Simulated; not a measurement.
A made-up structure of C$_{2}$H$_{5}$BSi, singlet:

```json
{"atom": "Si1", "x (Å)": "-0.3604", "y (Å)": "0.9340", "z (Å)": "-0.6928"}
{"atom": "C2", "x (Å)": "0.1082", "y (Å)": "-0.1638", "z (Å)": "0.2125"}
{"atom": "C3", "x (Å)": "0.1065", "y (Å)": "-1.4202", "z (Å)": "0.1535"}
{"atom": "B4", "x (Å)": "0.6492", "y (Å)": "-0.5188", "z (Å)": "1.2995"}
{"atom": "H5", "x (Å)": "-0.9530", "y (Å)": "0.2269", "z (Å)": "-1.9369"}
{"atom": "H6", "x (Å)": "-1.4192", "y (Å)": "1.7251", "z (Å)": "0.1564"}
{"atom": "H7", "x (Å)": "0.9292", "y (Å)": "1.7796", "z (Å)": "-0.9928"}
{"atom": "H8", "x (Å)": "-0.2007", "y (Å)": "-2.3242", "z (Å)": "-0.5125"}
{"atom": "H9", "x (Å)": "1.1402", "y (Å)": "-0.2388", "z (Å)": "2.3130"}
```

It is relaxed with PBE-D4/def2-SVP and then PBE0-D4/def2-TZVP. Atoms count as bonded within 1.22 times the sum of their covalent radii (H–H: 0.88 Å). The end point is not checked to be a true minimum.

Question: Does its bonding change? (Judge from chemistry; the calculation decides.)

Answer: Computed: No: no bond forms or breaks.

Where it ends: The first stage lowers the energy by 4.77 eV in 7 steps. It ends as C₂H₅BSi ([SiH3][C]1[BH][CH]1):
```csv
atom,x (Å),y (Å),z (Å)
Si1,-0.4556,1.1281,-0.8780
C2,0.1274,-0.2153,0.2499
C3,0.2126,-1.5625,0.3630
B4,0.7404,-0.7826,1.4742
H5,-1.0533,0.5811,-2.1244
H6,-1.4713,1.9399,-0.1606
H7,0.7030,1.9898,-1.2251
H8,-0.0585,-2.4272,-0.2285
H9,1.2552,-0.6512,2.5296
```

Labels in which every atom is bracketed show which atoms are joined, not bond orders.

For scale, one of the runs: PBE0-D4/def2-TZVP relaxation, 160 basis functions, launched by `dft run in.yaml --threads 2 --pin off --events-out ev --progress --plain --max-ram 4352MiB`. Hardware: 2 CPU threads of an Arm Neoverse V1, shared host. Wall time about 25 s.
